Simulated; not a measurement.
A set of 12 reactions (redistribution), with CCSD(T)/CBS values in kJ/mol:

```
                                                                                           reaction      ΔE
                                          `O/C=N/BF` + `C[Se][GaH2]` → `C[Se]BF` + `O/C=[N]/[GaH2]`    90.0
                                          `O/C=N/BF` + `C=C(N)[SiH3]` → `C=C(N)BF` + `O/C=N/[SiH3]`     5.5
                          `N[BH][SnH]([F])[Cl]` + `S[SiH2]Cl` → `[F][SnH]([SH])[Cl]` + `NB[SiH2]Cl`    35.7
                 `[OH][GeH2][NH][SiH](O)F` + `CC#C[SiH3]` → `CC#[C][GeH2][OH]` + `O[SiH](F)N[SiH3]`     0.6
                                     `FC#C[TeH]` + `N[CH](F)[GeH3]` → `NC(F)[TeH]` + `FC#[C][GeH3]`   -23.3
                                `COB(O)O[SiH3]` + `Cl[CH2][ZnH]` → `COB(O)Cl` + `[SiH3]O[CH2][ZnH]`    76.7
                                      `CCB(C)O` + `O[SiH](O)[SiH3]` → `CB(O)[SiH3]` + `CC[SiH](O)O`    12.6
`C[SiH2][Al]1[CH2][SiH2]1` + `C[CH2][AlH][SH]` → `C[SiH2][CH2][AlH][SH]` + `[CH3][Al]1[CH2][SiH2]1`   -63.4
                          `COB(C)O` + `[F][Sn]([F])([F])[I]` → `COB(O)F` + `[CH3][Sn]([F])([F])[I]`  -101.4
                                        `CN[SiH2]N` + `CNC1C[SiH2]1` → `CN[SiH2]NC` + `NC1C[SiH2]1`    14.9
                                    `COB(O)Cl` + `[F][SbH][SiH3]` → `OB([SiH3])Cl` + `C[O][SbH][F]`   129.0
              `F[SiH2][InH2]` + `C[N]([GeH3])[SiH](O)F` → `C[N]([GeH3])[InH2]` + `O[SiH](F)[SiH2]F`    87.6
```

Program: an electronic-structure code. Geometries: PBE0-D4/def2-TZVP. ΔE: electronic, gas phase. CCSD(T)/CBS is the MP2 limit (def2-TZVPP, def2-QZVPP) plus CCSD(T) − MP2 in def2-TZVPP, frozen cores. This one scheme is used for every species. Double bonds are as drawn, so ΔE can hold a change between cis and trans. Functionals use def2-TZVPP. B3LYP here is the variant with VWN-RPA as its local correlation; programs differ in this. def2 core potentials past Kr. For Ga, Ge, I, In, Sb, Se, Sn, Te outer-core shells are correlated without core-valence functions, which leaves a few kJ/mol of doubt a bond. Scalar relativity is left out up to krypton. One conformer a species, not always the lowest.

Problem. Give the mean, mean absolute and largest difference (level minus CCSD(T)/CBS, kJ/mol) for: PBE-D4, r2SCAN-D4, PBE0-D4, B3LYP-D4, B2PLYP, PBE, HF/def2-TZVPP, MP2/def2-TZVPP, SCS-MP2/def2-TZVPP, CCSD/def2-TZVPP, CCSD(T)/def2-TZVPP, MP2/def2-QZVPP, SCS-MP2/def2-QZVPP, HF/CBS(def2). (An estimate is asked.)

Solution. Computed: 
| level | mean | mean absolute | largest |
| --- | --- | --- | --- |
| PBE-D4 | 2.0 | 5.8 | 13.2 |
| r2SCAN-D4 | 1.9 | 3.4 | 7.0 |
| PBE0-D4 | 3.2 | 5.3 | 9.6 |
| B3LYP-D4 | 2.0 | 3.6 | 10.1 |
| B2PLYP | 0.6 | 2.0 | 4.9 |
| PBE | 2.1 | 5.9 | 17.1 |
| HF/def2-TZVPP | 2.7 | 10.2 | 26.6 |
| MP2/def2-TZVPP | -1.5 | 3.8 | -8.3 |
| SCS-MP2/def2-TZVPP | -1.5 | 2.5 | -5.0 |
| CCSD/def2-TZVPP | 0.5 | 3.1 | 10.0 |
| CCSD(T)/def2-TZVPP | -0.3 | 2.2 | -5.4 |
| MP2/def2-QZVPP | -1.3 | 2.8 | -9.9 |
| SCS-MP2/def2-QZVPP | -1.4 | 1.9 | -4.3 |
| HF/CBS(def2) | 2.6 | 9.6 | 26.4 |

The largest T1 diagnostic in the set is 0.016, for `O/C=[N]/[GaH2]` (customary mark 0.02).

CCSD(T)/CBS is a level of theory with its own doubt, and the functionals carry their triple-zeta basis error, so these figures describe this set and don't rank the functionals.

Wall times of runs on species here (5 to 15 atoms): PBE-D4/def2-TZVPP single point (46 runs), 1.1 to 11 s each on 2 to 4 threads, plus one NVIDIA H100 GPU for 4 of the runs; r2SCAN-D4/def2-TZVPP single point (46 runs), 2 to 14 s each on 2 to 4 threads, plus one NVIDIA H100 GPU for 4 of the runs; B3LYP-D4/def2-TZVPP single point (46 runs), 1.9 to 13 s each on 2 to 4 threads, plus one NVIDIA H100 GPU for 4 of the runs; CCSD(T)/def2-QZVPP single point (2 runs), 23 to 33 s each on one NVIDIA H100 GPU, with 2 threads; PBE0-D4/def2-TZVP relaxation (46 runs), 7 s to 2.2 min each on 2 to 4 threads, plus one NVIDIA H100 GPU for 6 of the runs; PBE0-D4/def2-TZVP vibrational analysis (36 runs), 44 s to 6.4 min each on 2 to 4 threads, plus one NVIDIA H100 GPU for 2 of the runs. They ran on various AMD EPYC, Arm Neoverse and Intel Xeon processors (where recorded). Some hosts and some GPUs were shared, so the times are rough. The program was a development build.
